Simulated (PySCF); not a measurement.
C$_{2}$H$_{4}$F$_{2}$GaNO (SMILES CC#N.[OH][Ga]([F])[F]), singlet, geometry from GFN2-xTB (such geometries of metal compounds can be far from the true shape), with bond 2-1 at 1.8 times its length; CASSCF(4,3)/STO-3G in PySCF.

PySCF was given this input:
```python
from pyscf import gto, scf, mcscf
import numpy

mol = gto.Mole()
mol.atom = '''
    Ga    0.31068880    0.76449349   -0.14519736
    F     3.22608852   -0.22139653   -0.78533044
    F    -0.07612617    0.96369449    1.53898473
    O    -0.50664719    1.75468477   -1.30069352
    H    -0.02049062    2.03693383   -2.07377734
    C    -1.37555006   -3.28556432    0.80331208
    C    -0.92507874   -2.05948890    0.24950543
    N    -0.56785678   -1.07644873   -0.21820675
    H    -1.92352025   -3.07980596    1.72347822
    H    -0.51495228   -3.91612460    1.02854524
    H    -2.02850420   -3.79656118    0.09554147
'''
mol.basis = 'sto-3g'
mol.verbose = 4
mol.build()

mf = scf.RHF(mol)
mf.kernel()
mc = mcscf.CASSCF(mf, 3, 4)
mc.kernel()
occ = numpy.linalg.eigvalsh(mc.fcisolver.make_rdm1(mc.ci, mc.ncas, mc.nelecas))[::-1]
ss = mc.fcisolver.spin_square(mc.ci, mc.ncas, mc.nelecas)[0]
print('natural occupations', occ.round(4), ' <S^2>', round(ss, 4))
```

It wrote (shortened):

```
PySCF version 2.14.0

[INPUT] verbose = 4
[INPUT] num. atoms = 11
[INPUT] num. electrons = 80
[INPUT] charge = 0
[INPUT] spin (= nelec alpha-beta = 2S) = 0
[INPUT] symmetry False subgroup None
[INPUT] Mole.unit = angstrom
[INPUT] Symbol           X                Y                Z      unit          X                Y                Z       unit  Magmom
[...]
nuclear repulsion = 509.611811578354
number of shells = 30
number of NR pGTOs = 156
number of NR cGTOs = 52
basis = sto-3g
ecp = {}

******** <class 'pyscf.scf.hf.RHF'> ********
method = RHF
initial guess = minao
damping factor = 0
level_shift factor = 0
DIIS = <class 'pyscf.scf.diis.CDIIS'>
diis_start_cycle = 1
diis_space = 8
diis_damp = 0
SCF conv_tol = 1e-09
SCF conv_tol_grad = None
SCF max_cycles = 50
direct_scf = True
direct_scf_tol = 1e-13
Set gradient conv threshold to 3.16228e-05
Initial guess from minao.
init E= -2299.41769707994
[...]
cycle= 1 E= -2300.95469176992  delta_E= -1.54  |g|= 0.869  |ddm|= 4.11
[...]
cycle= 2 E= -2292.4136993576  delta_E= 8.54  |g|= 3.55  |ddm|= 5.41
[...]
cycle= 3 E= -2301.24740749092  delta_E= -8.83  |g|= 0.579  |ddm|= 5.26
[...]
cycle= 4 E= -2301.40960539541  delta_E= -0.162  |g|= 0.176  |ddm|=  1.1
[...]
cycle= 5 E= -2301.4284682744  delta_E= -0.0189  |g|= 0.0688  |ddm|= 0.336
[...]
cycle= 6 E= -2301.43196685832  delta_E= -0.0035  |g|= 0.0299  |ddm|= 0.156
[...]
cycle= 7 E= -2301.43294611416  delta_E= -0.000979  |g|= 0.00975  |ddm|= 0.0953
[...]
cycle= 8 E= -2301.43310369582  delta_E= -0.000158  |g|= 0.00434  |ddm|= 0.0463
[...]
cycle= 9 E= -2301.43314105304  delta_E= -3.74e-05  |g|= 0.00269  |ddm|= 0.0204
[...]
cycle= 10 E= -2301.43316487045  delta_E= -2.38e-05  |g|= 0.00112  |ddm|= 0.0242
[...]
cycle= 11 E= -2301.43316792231  delta_E= -3.05e-06  |g|= 0.000521  |ddm|= 0.00836
[...]
cycle= 12 E= -2301.4331685604  delta_E= -6.38e-07  |g|= 0.000267  |ddm|= 0.00315
[...]
cycle= 13 E= -2301.43316878321  delta_E= -2.23e-07  |g|= 0.000146  |ddm|= 0.00216
[...]
cycle= 14 E= -2301.43316885355  delta_E= -7.03e-08  |g|= 7.44e-05  |ddm|= 0.00124
[...]
cycle= 15 E= -2301.43316886629  delta_E= -1.27e-08  |g|= 4.42e-05  |ddm|= 0.000456
[...]
cycle= 16 E= -2301.43316887214  delta_E= -5.85e-09  |g|= 2.12e-05  |ddm|= 0.000385
[...]
cycle= 17 E= -2301.43316887356  delta_E= -1.42e-09  |g|= 1.43e-05  |ddm|= 0.000147
[...]
cycle= 18 E= -2301.43316887453  delta_E= -9.7e-10  |g|= 7.46e-06  |ddm|= 0.000155
[...]
Extra cycle  E= -2301.43316887463  delta_E= -9.91e-11  |g|= 6.15e-06  |ddm|= 2.54e-05
converged SCF energy = -2301.43316887463

******** <class 'pyscf.mcscf.mc1step.CASSCF'> ********
CAS (2e+2e, 3o), ncore = 38, nvir = 11
max_cycle_macro = 50
max_cycle_micro = 4
conv_tol = 1e-07
conv_tol_grad = None
orbital rotation max_stepsize = 0.02
orbital rotation threshold for CI restart = 0.01
augmented hessian ah_max_cycle = 30
augmented hessian ah_conv_tol = 1e-12
augmented hessian ah_linear dependence = 1e-14
augmented hessian ah_level shift = 1e-08
augmented hessian ah_start_tol = 2.5
augmented hessian ah_start_cycle = 3
augmented hessian ah_grad_trust_region = 3
kf_trust_region = 3
kf_interval = 4
ci_response_space = 4
ci_grad_trust_region = 3
with_dep4 0
natorb = False
canonicalization = True
sorting_mo_energy = False
ao2mo_level = 2
internal_rotation = False
******** <class 'pyscf.fci.direct_spin1.FCISolver'> ********
max. cycles = 50
conv_tol = 1e-08
davidson only = False
linear dependence = 1e-12
level shift = 0.001
max iter space = 12
nroots = 1
pspace_size = 400
spin = None
CASCI E = -2301.59063805072  S^2 = 0.0000000
Set conv_tol_grad to 0.000316228
macro iter   1 ( 21 JK    4 micro), CASSCF E = -2301.66220641137  dE = -7.15683606e-02  S^2 = 0.0000000
               |grad[o]|=0.193  |grad[c]|=0.0754  |ddm|=0.222  |maxRot[o]|=0.189
macro iter   2 ( 21 JK    4 micro), CASSCF E = -2301.67380911933  dE = -1.16027080e-02  S^2 = 0.0000000
               |grad[o]|=0.157  |grad[c]|=0.0517  |ddm|=0.0365  |maxRot[o]|=0.253
macro iter   3 ( 10 JK    3 micro), CASSCF E = -2301.67442905925  dE = -6.19939917e-04  S^2 = 0.0000000
               |grad[o]|=0.0317  |grad[c]|=0.00794  |ddm|=0.102  |maxRot[o]|=0.109
macro iter   4 (  7 JK    2 micro), CASSCF E = -2301.67452391630  dE = -9.48570555e-05  S^2 = 0.0000000
               |grad[o]|=0.00563  |grad[c]|=0.00619  |ddm|=0.0722  |maxRot[o]|=0.0617
macro iter   5 (  6 JK    2 micro), CASSCF E = -2301.67455610482  dE = -3.21885168e-05  S^2 = 0.0000000
               |grad[o]|=0.00319  |grad[c]|=0.00381  |ddm|=0.0403  |maxRot[o]|= 0.05
macro iter   6 (  9 JK    3 micro), CASSCF E = -2301.67454278513  dE =  1.33196913e-05  S^2 = 0.0000000
               |grad[o]|=0.00129  |grad[c]|=0.0151  |ddm|=0.127  |maxRot[o]|=0.0898
macro iter   7 (  7 JK    2 micro), CASSCF E = -2301.67455386177  dE = -1.10766405e-05  S^2 = 0.0000000
               |grad[o]|=0.00128  |grad[c]|=0.000809  |ddm|=0.00723  |maxRot[o]|=0.021
macro iter   8 (  6 JK    2 micro), CASSCF E = -2301.67456168311  dE = -7.82134293e-06  S^2 = 0.0000000
               |grad[o]|=0.00074  |grad[c]|=0.00131  |ddm|=0.0125  |maxRot[o]|=0.0274
macro iter   9 (  5 JK    2 micro), CASSCF E = -2301.67456264932  dE = -9.66212156e-07  S^2 = 0.0000000
               |grad[o]|=0.00035  |grad[c]|=0.000235  |ddm|=0.00283  |maxRot[o]|=0.0116
macro iter  10 (  9 JK    2 micro), CASSCF E = -2301.67456281854  dE = -1.69217401e-07  S^2 = 0.0000000
               |grad[o]|=0.000329  |grad[c]|=8.86e-05  |ddm|=0.000746  |maxRot[o]|=0.00318
macro iter  11 (  3 JK    1 micro), CASSCF E = -2301.67456285897  dE = -4.04265847e-08  S^2 = 0.0000000
               |grad[o]|=0.000256  |grad[c]|=6.86e-05  |ddm|=0.000309  |maxRot[o]|=0.000155
1-step CASSCF converged in  11 macro (104 JK  27 micro) steps
CASSCF canonicalization
Density matrix diagonal elements [1.38312089 1.27425145 1.34262766]
CASSCF energy = -2301.67456285897
CASCI E = -2301.67456285897  E(CI) = -7.41247281106371  S^2 = 0.0000000
natural occupations [2.     1.0476 0.9524]  <S^2> 0.0
```
